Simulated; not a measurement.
The same silylene extrusion along the group F, Br, I.

Gas-phase electronic energies from the program, PBE0-D4/def2-TZVP geometries. CBS: MP2 limit from def2 TZ/QZ plus the TZ coupled-cluster correction, frozen cores. This one scheme is used for every species. Functionals use def2-TZVPP. Elements past krypton have def2 core potentials. For Br, I outer-core shells are correlated without core-valence functions, which leaves a few kJ/mol of doubt a bond. Scalar relativity is left out up to krypton. Each species was taken in one conformer, which may not be the lowest.

| reaction | CCSD(T)/CBS(def2) (kJ/mol) |
| --- | --- |
| `CC[SiH2]F` → `CCF` + `[SiH2]` | 442 |
| `CC[SiH2]Br` → `CCBr` + `[SiH2]` | ? |
| `CC[SiH2]I` → `CCI` + `[SiH2]` | 357 |

(1) Fill in the missing values. (Estimate.)

Largest T1 diagnostic: 0.014, for `[SiH2]`.

Answers

(1) The program gave: `CC[SiH2]Br` → `CCBr` + `[SiH2]`: +374.9 kJ/mol.

Wall-clock times of runs on species here: PBE0-D4/def2-TZVP vibrational analysis (6 runs), 0.9 s to 1.9 min each. They ran on 2 to 4 threads of various AMD EPYC, Arm Neoverse and Intel Xeon processors (where recorded), plus one NVIDIA H100 GPU for one of the runs. Some shared hosts and GPUs; development build.
